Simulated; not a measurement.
C2H4AlClO, SMILES `O[CH]1[CH2][Al]1[Cl]`. Charge 0, multiplicity 1. The structure was optimised at the PBE0-D4/def2-TZVP level. It is one conformer, not always the lowest.

```xyz
9

O    -0.395    1.345   -1.138
C    -0.372    0.071   -0.553
C    -0.347    0.101    1.020
Al    0.996   -1.000    0.268
Cl    2.664   -2.233    0.462
H    -0.189    1.253   -2.072
H    -1.218   -0.548   -0.882
H    -1.295   -0.008    1.542
H     0.156    1.018    1.353
```

What is the dipole moment at B3LYP/def2-TZVPP? (Estimate.)

The calculation gave: 1.27 D, with components (0.09, -0.88, -0.90) D in this frame, pointing from negative to positive charge.

And with PBE, r2SCAN, ωB97M-V? (Best estimate.)

The program gave: PBE 1.11 D, r2SCAN 1.17 D, ωB97M-V 1.36 D.

Give the Mulliken charges with B3LYP, PBE, ωB97M-V in def2-TZVPP. (An estimate is asked.)

The program gave:
```tsv
atom	B3LYP	PBE	ωB97M-V
O1	-0.33	-0.29	-0.31
C2	-0.03	-0.05	-0.07
C3	-0.27	-0.23	-0.33
Al4	0.38	0.30	0.40
Cl5	-0.19	-0.17	-0.17
H6	0.19	0.19	0.18
H7	0.07	0.07	0.09
H8	0.09	0.08	0.10
H9	0.08	0.08	0.11
```

B3LYP here is the variant with VWN-RPA as its local correlation; programs differ in this.

Wall-clock times of runs on this molecule (9 atoms): PBE0-D4/def2-TZVPP single point, 2.8 s; wB97M-V/def2-TZVPP single point, 11 s; PBE0-D4/def2-TZVP relaxation, 42 s. They ran on 4 threads of Arm Neoverse V1. The hosts were shared, so the times are rough. The program was a development build.
